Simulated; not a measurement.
Problem. Coulomb parameter of the 5d shell of the tantalum ion Ta3+ in the model configuration [Xe] 4f14 5d1 6s1, as a second difference U = [E(n + 0.5) + E(n - 0.5) - 2 E(n)] / (0.5)^2 with all orbitals relaxed. "Bare": the charge of the atom changes with n. "Screened": the 6s shell takes up the change at fixed total charge, which measures U(5d,5d) + U(6s,6s) - 2 U(5d,6s). Calculated with a radial shooting solver on a logarithmic mesh with Libxc functionals: scalar-relativistic Kohn-Sham, PBE, spin-unpolarised, spherical densities, finite nucleus; Fermi nuclear charge, rms radius 5.3507 fm. Estimate both.

Solution. U(bare) = 11.755 eV, U(screened by 6s) = 0.897 eV, against the Slater integral F0(5d,5d) = 13.698 eV with frozen orbitals.

Timing: 5 timed runs behind this took 0.24 to 0.29 s of wall time each (median 0.28 s), on one thread (processor not recorded).
